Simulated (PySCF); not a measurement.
## Spinor energies of Po³⁺ (polonium, charge +3)

Start: [Xe] 4f14 5d10 6s2 6p1; 6p3/2 filled at m_j = +3/2. Calculated with PySCF 2.14 in x2c-SVPall-2c: generalised Hartree-Fock with the X2C-1e Hamiltonian and a Gaussian nucleus; one run each with spin-orbit coupling (SO) screened by Boettger's factors, then bare. This is a chosen level, not necessarily the ground level.

```json
{"spinor shell": "1s1/2", "electrons": "2", "ε, screened SO (eV)": "-93620.7", "ε, bare SO (eV)": "-93618.1", "weight of nominal j (bare SO)": "1.000", "rms radius, bare SO (bohr)": "0.0175"}
{"spinor shell": "2s1/2", "electrons": "2", "ε, screened SO (eV)": "-17076.5", "ε, bare SO (eV)": "-17075.6", "weight of nominal j (bare SO)": "1.000", "rms radius, bare SO (bohr)": "0.0706"}
{"spinor shell": "2p1/2", "electrons": "2", "ε, screened SO (eV)": "-16392.1", "ε, bare SO (eV)": "-16446.9", "weight of nominal j (bare SO)": "1.000", "rms radius, bare SO (bohr)": "0.0594"}
{"spinor shell": "2p3/2", "electrons": "4", "ε, screened SO (eV)": "-13930.2", "ε, bare SO (eV)": "-13914.5", "weight of nominal j (bare SO)": "1.000", "rms radius, bare SO (bohr)": "0.0682"}
{"spinor shell": "3s1/2", "electrons": "2", "ε, screened SO (eV)": "-4240.0", "ε, bare SO (eV)": "-4239.7", "weight of nominal j (bare SO)": "1.000", "rms radius, bare SO (bohr)": "0.180"}
{"spinor shell": "3p1/2", "electrons": "2", "ε, screened SO (eV)": "-3931.2", "ε, bare SO (eV)": "-3943.3", "weight of nominal j (bare SO)": "1.000", "rms radius, bare SO (bohr)": "0.171"}
{"spinor shell": "3p3/2", "electrons": "4", "ε, screened SO (eV)": "-3370.5", "ε, bare SO (eV)": "-3366.9", "weight of nominal j (bare SO)": "1.000", "rms radius, bare SO (bohr)": "0.189"}
{"spinor shell": "3d3/2", "electrons": "4", "ε, screened SO (eV)": "-2870.5", "ε, bare SO (eV)": "-2880.3", "weight of nominal j (bare SO)": "1.000", "rms radius, bare SO (bohr)": "0.165"}
{"spinor shell": "3d5/2", "electrons": "6", "ε, screened SO (eV)": "-2753.2", "ε, bare SO (eV)": "-2747.0", "weight of nominal j (bare SO)": "1.000", "rms radius, bare SO (bohr)": "0.170"}
{"spinor shell": "4s1/2", "electrons": "2", "ε, screened SO (eV)": "-1048.8", "ε, bare SO (eV)": "-1048.7", "weight of nominal j (bare SO)": "1.000", "rms radius, bare SO (bohr)": "0.393"}
{"spinor shell": "4p1/2", "electrons": "2", "ε, screened SO (eV)": "-912.44", "ε, bare SO (eV)": "-915.51", "weight of nominal j (bare SO)": "1.000", "rms radius, bare SO (bohr)": "0.395"}
{"spinor shell": "4p3/2", "electrons": "4", "ε, screened SO (eV)": "-771.73", "ε, bare SO (eV)": "-770.82", "weight of nominal j (bare SO)": "1.000", "rms radius, bare SO (bohr)": "0.431"}
{"spinor shell": "4d3/2", "electrons": "4", "ε, screened SO (eV)": "-549.76", "ε, bare SO (eV)": "-551.94", "weight of nominal j (bare SO)": "1.000", "rms radius, bare SO (bohr)": "0.440"}
{"spinor shell": "4d5/2", "electrons": "6", "ε, screened SO (eV)": "-523.47", "ε, bare SO (eV)": "-522.07", "weight of nominal j (bare SO)": "1.000", "rms radius, bare SO (bohr)": "0.447"}
{"spinor shell": "4f5/2", "electrons": "6", "ε, screened SO (eV)": "-232.64", "ε, bare SO (eV)": "-234.32", "weight of nominal j (bare SO)": "1.000", "rms radius, bare SO (bohr)": "0.464"}
{"spinor shell": "5s1/2", "electrons": "2", "ε, screened SO (eV)": "-225.98", "ε, bare SO (eV)": "-225.99", "weight of nominal j (bare SO)": "1.000", "rms radius, bare SO (bohr)": "0.866"}
{"spinor shell": "4f7/2", "electrons": "8", "ε, screened SO (eV)": "-226.77", "ε, bare SO (eV)": "-225.49", "weight of nominal j (bare SO)": "1.000", "rms radius, bare SO (bohr)": "0.468"}
{"spinor shell": "5p1/2", "electrons": "2", "ε, screened SO (eV)": "-175.59", "ε, bare SO (eV)": "-176.22", "weight of nominal j (bare SO)": "1.000", "rms radius, bare SO (bohr)": "0.921"}
{"spinor shell": "5p3/2", "electrons": "4", "ε, screened SO (eV)": "-147.95", "ε, bare SO (eV)": "-147.78", "weight of nominal j (bare SO)": "1.000", "rms radius, bare SO (bohr)": "1.01"}
{"spinor shell": "5d3/2", "electrons": "4", "ε, screened SO (eV)": "-73.685", "ε, bare SO (eV)": "-73.984", "weight of nominal j (bare SO)": "0.999", "rms radius, bare SO (bohr)": "1.22"}
{"spinor shell": "5d5/2", "electrons": "6", "ε, screened SO (eV)": "-70.243", "ε, bare SO (eV)": "-70.058", "weight of nominal j (bare SO)": "0.999", "rms radius, bare SO (bohr)": "1.25"}
{"spinor shell": "6s1/2", "electrons": "2", "ε, screened SO (eV)": "-47.469", "ε, bare SO (eV)": "-47.476", "weight of nominal j (bare SO)": "1.000", "rms radius, bare SO (bohr)": "2.08"}
{"spinor shell": "6p3/2", "electrons": "1", "ε, screened SO (eV)": "-33.266", "ε, bare SO (eV)": "-33.248", "weight of nominal j (bare SO)": "1.000", "rms radius, bare SO (bohr)": "2.65"}
```

```tsv
quantity	screened SO	bare SO
E (hartree)	-22216.33927	-22218.91174
M_J	3/2	3/2
⟨J²⟩	3.755	3.755
⟨L²⟩	2.208	2.222
⟨S²⟩	0.956	0.970
```

Each row is a mean over spinors that exchange with the open shell spreads, by up to 2.211 eV (6s1/2).

Breit and QED terms are absent; they matter most for the inner s and p1/2 levels.

Densities and radii are taken from the X2C orbitals without a picture-change correction, which distorts them close to the nucleus.
